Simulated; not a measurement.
Molecule: C2H6BO, net charge 0, doublet state. It need not be the lowest isomer of its formula. 
Geometry from a B3LYP-D3(BJ)/def2-TZVP optimisation:
SMILES: CC[B]O
```xyz
10

C     -1.7982     0.6019    -0.2241
C     -0.5794    -0.3232    -0.2640
B      0.7648     0.2564     0.2853
O      1.9086    -0.4505     0.3077
H     -1.6230     1.5078    -0.8069
H     -2.6861     0.1109    -0.6270
H     -2.0222     0.9127     0.7978
H     -0.7792    -1.2452     0.2993
H     -0.3831    -0.6547    -1.2931
H      2.6664     0.0188     0.6702
```
Charge 0, spin multiplicity 2.

Dipole moments at this geometry, in debye (magnitudes).

```csv
level,program,dipole (D)
SVWN5/def2-TZVPD,unnamed code,0.74
r2SCAN/def2-TZVPD,unnamed code,0.71
B3LYP/def2-TZVPD,unnamed code,0.70
BHLYP/def2-TZVPD,unnamed code,0.66
r2SCANh/def2-TZVPD,unnamed code,0.69
HSE06/def2-TZVPD,unnamed code,0.68
CAM-B3LYP/def2-TZVPD,unnamed code,0.68
LC-wPBE/def2-TZVPD,unnamed code,0.66
wB97M-V/def2-TZVPD,unnamed code,0.68
CCSD(T)/aug-cc-pVDZ,unnamed code,0.74
```
